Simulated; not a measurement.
Ideal-gas functions of ClF₂GeH, SMILES `[F][GeH]([F])[Cl]` at 298.15 K and 1 bar, from a frequency run at PBE0-D4/def2-TZVP.

Molar mass 147.07 g/mol, point group Cs (symmetry number 1), electronic degeneracy 1, moments of inertia 89.189, 173.92, 225.566 u Å². Harmonic wavenumbers (cm⁻¹, unscaled): 178, 215, 254, 461, 702, 705, 741, 752, 2246.

Use S(trans) = R[1.5 ln M + 2.5 ln T − 1.1517]; rotational temperatures θ = 24.2544 K / I; S(rot) = R[ln(√π/σ · √(T³/θAθBθC)) + 1.5]; for each mode x = 1.438777 ν̃/T, S = R[x/(eˣ − 1) − ln(1 − e⁻ˣ)] and H = RT x/(eˣ − 1); 1 cm⁻¹ = 0.0119627 kJ/mol; R = 8.31446 J/(mol·K).

**Question.** By hand: the entropy, in J/(mol·K).

**Answer.** Translation 171.1. Rotation: θ = 0.2719, 0.1395, 0.1075 K, giving 111.2. Vibration, mode by mode: 9.83, 8.37, 7.12, 3.19, 1.27, 1.26, 1.09, 1.05, 0.00, in all 33.2. Electronic 0.0. Sum 315.5 J/(mol·K).

**Question.** By hand: H − E and G − E in kJ/mol, counted from the electronic energy.

**Answer.** Zero-point energy ½ × 6254 × 0.0119627 = 37.4; thermal vibration 6.0; translation, rotation and pV give 4 RT = 9.9. H − E = 53.3 kJ/mol, and G − E = 53.3 − 298.15 × 315.5/1000 = -40.8 kJ/mol.

Vibration gives 11 % of the entropy.

Wall-clock times of runs on this molecule (5 atoms): PBE0-D4/def2-TZVP relaxation, 24 s; PBE0-D4/def2-TZVP vibrational analysis, 49 s. They ran on 2 threads (processor not recorded). The program was a development build.
